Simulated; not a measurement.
`CS[Si](Cl)(Cl)SC` and `CS[Si](F)(Cl)Cl` differ in one atom or group.

PBE0-D4/def2-TZVP geometries, multiplicity 1. Each molecule was computed in one conformer, which needn't be the lowest.

```csv
property,`CS[Si](Cl)(Cl)SC`
HOMO–LUMO gap (ωB97M-V/def2-TZVPP) / eV,11.21
LUMO energy (PBE0/def2-TZVPP) / eV,-0.28
HOMO energy (B3LYP/def2-TZVPP) / eV,-7.10
LUMO energy (B3LYP/def2-TZVPP) / eV,-0.49
HOMO energy (PBE0/def2-TZVPP) / eV,-7.35
HOMO energy (PBE/def2-TZVPP) / eV,-6.12
```

Problem. Give the same properties after the change, and the shifts. (Estimate.)

Solution. The program gave:
```tsv
property	`CS[Si](F)(Cl)Cl`	shift
HOMO–LUMO gap (ωB97M-V/def2-TZVPP) / eV	11.55	0.34
LUMO energy (PBE0/def2-TZVPP) / eV	-0.28	0.00
HOMO energy (B3LYP/def2-TZVPP) / eV	-7.45	-0.35
LUMO energy (B3LYP/def2-TZVPP) / eV	-0.51	-0.02
HOMO energy (PBE0/def2-TZVPP) / eV	-7.70	-0.35
HOMO energy (PBE/def2-TZVPP) / eV	-6.44	-0.32
```

The zero-point energy changes by -96.4 kJ/mol with -12 modes.

B3LYP here is the variant with VWN-RPA as its local correlation; programs differ in this.

Positive LUMOs are unbound, so they and the gaps depend on the basis.

Wall times of runs on species here: PBE0-D4/def2-TZVP vibrational analysis (2 runs), 1.9 to 2.9 min each. They ran on 2 to 4 threads of AMD EPYC 7R13 or Arm Neoverse V2, plus one NVIDIA H100 GPU for one of the runs. Shared hosts and GPUs; development build.
